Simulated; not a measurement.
Abridged output of a molecular run:

```
Functional definition: HF
1397 factors; integrals over basis functions are off by at most 1.4e-3 eV
mean field evaluation 1: about -9341.1138 eV, gradient 4.4e1 eV
mean field evaluation 2: about -9341.2937 eV, gradient 4.4e1 eV
mean field evaluation 4: about -9345.6418 eV, gradient 5.5e0 eV
mean field evaluation 8: about -9345.7342 eV, gradient 4.3e-1 eV
mean field evaluation 16: about -9345.4515 eV, gradient 5.5e0 eV
mean field -9345.73577149 eV, -343.4494548351 hartree, gradient 8.6e-6 eV, S^2 0.000000; 0 other end points of the search recorded, 0 dependent functions left out
7 core orbitals not correlated: weight in the atoms' cores, before any rotation towards them, 1.000 or more for the frozen orbitals, at most 0.000 for the correlated occupied ones
reference -9345.73577149 eV, -343.4494548351 hartree; 20, 20 occupied and 111, 111 virtual orbitals, 1397 factors
second order -28.33359155 eV of doubles, -0.00000000 eV of singles
cycle   1  -28.84381175 eV  change   -5.1e-1 eV  update   1.3e-1
cycle   2  -29.58680295 eV  change   -7.4e-1 eV  update   3.7e-2
cycle   3  -29.78685100 eV  change   -2.0e-1 eV  update   2.0e-2
cycle   4  -29.77931990 eV  change    7.5e-3 eV  update   4.6e-3
cycle   5  -29.77865553 eV  change    6.6e-4 eV  update   2.0e-3
cycle   6  -29.77914925 eV  change   -4.9e-4 eV  update   5.9e-4
cycle   7  -29.77869972 eV  change    4.5e-4 eV  update   2.4e-4
cycle   8  -29.77859725 eV  change    1.0e-4 eV  update   8.1e-5
cycle   9  -29.77863922 eV  change   -4.2e-5 eV  update   2.8e-5
cycle  10  -29.77863997 eV  change   -7.6e-7 eV  update   1.2e-5
perturbative correction -0.96705434 eV, -0.0355385915 hartree
Total energy: -9376.48146581 eV, -344.5793382610 hartree
```

Its atoms:

Z-matrix (Å, degrees):
```
C
O 1 1.422
H 1 1.091 2 110.7
H 1 1.088 2 105.9 3 -119.7
H 1 1.091 2 110.7 3 120.5
C 2 1.344 1 115.2 3 -60.5
C 6 1.476 2 112.5 1 -180.0
O 6 1.203 2 123.1 1 0.0
C 7 1.508 6 120.4 2 -34.8
C 7 1.508 6 120.4 2 34.8
H 7 1.081 6 112.2 2 180.0
H 9 1.082 7 116.8 6 1.0
H 9 1.082 7 116.5 6 -141.0
H 10 1.082 7 116.5 6 141.0
H 10 1.082 7 116.8 6 -1.0
```

**Question.** Which basis set was used?
A. def2-TZVPPD
B. def2-QZVPP
C. cc-pV(T+d)Z
D. def2-SVP

**Answer.** D. It gives 138 functions.

**Question.** Write the keys of the input that set method, charge and spin (a neutral closed shell needs none for the last two).

**Answer.** 
```yaml
correlation: {method: ccsd_t}
```

Wall times of runs on this molecule (15 atoms): CCSD(T)/def2-SVP single point, 1.7 s; CCSD(T)/def2-TZVPP single point, 9.5 s. They ran on one NVIDIA H100 GPU, with 2 threads of AMD EPYC 7R13. The hosts and some GPUs were shared, so the times are rough. The program was a development build.
